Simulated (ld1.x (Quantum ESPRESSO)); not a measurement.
How hard is this plutonium (Pu) RRKJ potential?

plutonium, norm-conserving RRKJ (Kleinman–Bylander form), made with ld1.x (Quantum ESPRESSO) 7.5 (LDA (PZ), scalar-relativistic). Core [Xe] 4f14 5d10, reference 5f5.5 6s2 6p6 6d0.5 7s2 7p0. Waves: 6p (bound): rc 2.85 bohr; 6d (bound): rc 2.45 bohr; 5f (bound): rc 1.10 bohr; 6s (bound): rc 1.85 bohr. Local part: the s channel. Core correction: none. rho0 = 0.005.

Occupied shells without a wave of their own: 7s. They enter only through the test configuration that unscreens the potential.

The pseudo-atom Hamiltonian at the reference potential is diagonalised in spherical Bessel functions j_l(qr) that vanish at 20 bohr, with q² up to the cutoff. All-electron valence levels (Ry): 6p -1.7405, 7p -0.0830, 6d -0.1414, 5f -0.2691, 6s -3.7281, 7s -0.3173.

**Question.** How do the lowest levels (Ry) of each channel move with the cutoff, and are there ghosts?

**Answer.**

```csv
cutoff (Ry),p #1,p #2,p #3,d #1,d #2,f #1,s #1,s #2,Σ f·Δε (mRy)
8,-1.7219,-0.0830,0.0522,-0.1347,0.0540,0.0967,-3.3738,-0.2986,2916.8
21,-1.7405,-0.0866,0.0510,-0.1405,0.0535,0.0966,-3.7031,-0.3356,2069.0
45,-1.7405,-0.0867,0.0509,-0.1414,0.0534,0.0963,-3.7253,-0.3382,2017.5
70,-1.7405,-0.0867,0.0509,-0.1414,0.0534,-0.0610,-3.7275,-0.3387,1146.7
120,-1.7405,-0.0867,0.0509,-0.1415,0.0534,-0.2681,-3.7281,-0.3388,6.5
230,-1.7405,-0.0867,0.0509,-0.1415,0.0534,-0.2692,-3.7281,-0.3388,0.4
400,-1.7405,-0.0867,0.0509,-0.1415,0.0534,-0.2692,-3.7281,-0.3388,0.0
```

Result: no extra level below or beside the all-electron valence levels (p, d, f, s tested); 10 mRy is reached at 120 Ry and 1 mRy at 180 Ry.

The potential misses its own reference levels by up to 0.3 eV. Its largest configuration-test error is -926 meV.

Timing: the calculation behind this took 4.2 s of wall time on one thread (processor not recorded).
